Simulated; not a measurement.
Trial structure: [Ba(OH)3]−, start shape: T-shaped.

```xyz
7

Ba    -0.8685     0.0000    -0.1256
O     -0.8685     0.0000     2.7092
H     -1.7476     0.0000     3.1192
O     -0.8685     0.0000    -2.9604
H      0.0106     0.0000    -3.3704
O      1.9663     0.0000    -0.1256
H      2.3763     0.0000     0.7535
```
Charge -1, spin multiplicity 1.

Problem. Describe the outcome of relaxing it with PBE0-D3(BJ)/def2-TZVPD with def2 ECPs, restricted.

Solution. After 15 energy evaluations the energy has fallen by 44.0 kcal/mol and the intended bonds are there, in a shape that is trigonal planar. The end point (D3h): minimum.

Final distances Ba1–O2 2.406 Å, Ba1–O4 2.406 Å, Ba1–O6 2.406 Å; angles at Ba1 120, 120, 120°.

Bonds are judged by distance (1.2 times the sum of covalent radii, 1.32 for bridging hydrogen, 1.5 where pieces are held stiffly; atoms across a flat four-ring of two O, N, S or halogen bridges, and doubly bridged s-block atoms, are not joined).
